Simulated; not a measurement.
Charge is removed step by step from the 3s level of the barium ion Ba28+, starting from [Ar] 3d10. Calculated with a radial shooting solver on a logarithmic mesh with Libxc functionals: scalar-relativistic Kohn-Sham, r2SCAN, spin-unpolarised, spherical densities, finite nucleus; meta-GGA in the generalised Kohn-Sham scheme; Fermi nuclear charge, rms radius 4.8378 fm. At the starting occupation the eigenvalue is -2142.7 eV. Estimate the energy to remove one whole electron from this level, the eigenvalue at the end, and how far E(n) bends from a straight line.

Answer. Delta-SCF 2180.3 eV; final eigenvalue -2219.9 eV; the deviation from the straight line is -9.652 eV at 0.5 electron removed, the largest on the grid computed. Slater's transition state (half an electron removed) gives 2181.3 eV. Integrating minus the eigenvalue over the occupation (Janak's theorem) gives 2181.3 eV. In this scalar-relativistic scheme the density is built from large components alone, so the theorem holds only approximately. The mean slope of the eigenvalue, de/dn, is 77.2 eV per electron.

Timing: 5 timed runs behind this took 0.05 s of wall time each, on one thread (processor not recorded).
